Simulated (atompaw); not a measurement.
## cerium (Ce): PAW (atompaw) pseudisation with PBE, scalar-relativistic reference atom.

atompaw 4.2.0.5 was run on this input:

```
Ce 58
GGA-PBE scalarrelativistic loggrid 2001 logderivrange -12 5 426
6 6 5 4 0 0
6 0 0
6 1 0
5 2 0
4 3 1
0 0 0
c
c
c
c
v
v
c
c
c
v
v
c
v
v
v
3
2.85 2.75 2.45 1.75
n
n
n
y
-1.35
n
custom rrkj vanderbiltortho besselshape
4 0.5 troulliermartins
1.70
2.85
2.75
2.85
0.85
2.85
1.00
1.00
PWSCFOUT
UPFDX 0.0125d0 UPFXMIN -7.d0 UPFZMESH 58.d0
END
```

Command:

```bash
atompaw < Ce.input > Ce.log
```

Output (summary file):

```
Completed calculations for Ce (AE)

 Exchange-correlation type: GGA, Perdew-Burke-Ernzerhof

 Radial integration grid is logarithmic
 r0 =   1.1590330E-04 h =   6.7223912E-03   n =      2001 rmax =   8.0000000E+01

 Scalar relativistic calculation

 AEatom converged in  26 iterations
   nz     =  58.00
   delta  =       4.286155521318E-15

 All Electron Orbital energies:
  n  l      occupancy      energy
  1  0      2.0000000E+00 -2.9616231E+03
  2  0      2.0000000E+00 -4.7566156E+02
  3  0      2.0000000E+00 -1.0378687E+02
  4  0      2.0000000E+00 -2.2378450E+01
  5  0      2.0000000E+00 -4.6795651E+00
  6  0      0.0000000E+00 -1.5197143E+00
  2  1      6.0000000E+00 -4.2616747E+02
  3  1      6.0000000E+00 -8.8048366E+01
  4  1      6.0000000E+00 -1.7240970E+01
  5  1      6.0000000E+00 -3.3752041E+00
  6  1      0.0000000E+00 -1.1824086E+00
  3  2      1.0000000E+01 -6.5700856E+01
  4  2      1.0000000E+01 -9.8479237E+00
  5  2      0.0000000E+00 -1.7390707E+00
  4  3      1.0000000E+00 -2.1053721E+00

 Total energy
   Total                    :   -17718.24283633165760

 ---
 Completed calculations for Ce (SC)

 Exchange-correlation type: GGA, Perdew-Burke-Ernzerhof

 Radial integration grid is logarithmic
 r0 =   1.1590330E-04 h =   6.7223912E-03   n =      2001 rmax =   8.0000000E+01

 Scalar relativistic calculation

 SCatom converged in   4 iterations
   nz     =  58.00
   delta  =       1.491649565070E-17

 Valence Electron Orbital energies:
  n  l      occupancy      energy
   5  0      2.0000000E+00 -4.6795651E+00
   6  0      0.0000000E+00 -1.5197143E+00
   5  1      6.0000000E+00 -3.3752041E+00
   6  1      0.0000000E+00 -1.1824086E+00
   4  2      1.0000000E+01 -9.8479237E+00
   5  2      0.0000000E+00 -1.7390707E+00
   4  3      1.0000000E+00 -2.1053721E+00

 Total energy
   Total                    :   -17718.24283631203434
   Valence                  :     -786.06790345855518

 PAW parameters:
       lmax =            3
         rc =    2.8510330002164754
        irc =         1505
   rc_shape =    2.7567929764181640
    rc_vloc =    2.4590677096073787
    rc_core =    1.7570634250286583
   Vloc: Norm-conserving Troullier-Martins with l= 4;e=   5.0000E-01
   Projector type: RRKJ pseudization + Vanderbilt ortho.
   Bessel compensation charge shape zeroed at   2.7568E+00

 Number of basis functions     8
 No.   n  nodes  l      Energy         Cp coeff         Occ
  1    5    4    0   -0.4679565E+01  0.1789497E+00  0.2000000E+01
  2    6    5    0   -0.1519714E+01  0.3517030E+01  0.0000000E+00
  3    5    3    1   -0.3375204E+01 -0.2191957E+01  0.6000000E+01
  4    6    4    1   -0.1182409E+01 -0.1094893E+01  0.0000000E+00
  5    4    1    2   -0.9847924E+01 -0.6366664E-01  0.1000000E+02
  6    5    2    2   -0.1739071E+01  0.2603920E+01  0.0000000E+00
  7    4    0    3   -0.2105372E+01  0.1215596E+03  0.1000000E+01
  8  999    1    3   -0.1350000E+01  0.2338696E+03  0.0000000E+00

 Eigenvalues of overlap operator (in the basis of projectors):
    1        5.47082817E-03
    2        3.41705942E-01
    3        6.24275000E-01
    4        2.78918229E+00
    5        1.04234247E+01
    6        2.69236083E+01
    7        6.02949265E+01
    8        2.69134222E+03

 Orbital leakage outside PAW augmentation regions
   orb  is_core?  %out_of_sphere
   1 0    T           0.00
   2 0    T           0.00
   3 0    T           0.00
   4 0    T           0.00
   5 0    F           1.18
   6 0    F          71.31
   2 1    T           0.00
   3 1    T           0.00
   4 1    T           0.00
   5 1    F           4.06
   6 1    F          84.38
   3 2    T          -0.00
   4 2    F           0.00
   5 2    F          24.45
   4 3    F           1.16

 Summary of PAW energies
   Total valence energy     :   -786.07100315557705
   Smooth energy            :     86.50774374765994
   One center               :   -872.57874690323695
   Smooth kinetic           :    241.44563190511980
   Vloc energy              :   -135.68759463533030
   Smooth exch-corr         :    -34.47487398541320
   One-center xc            :   -382.69040182948885
```

The run took about 5.1 s on one core of a shared server CPU.
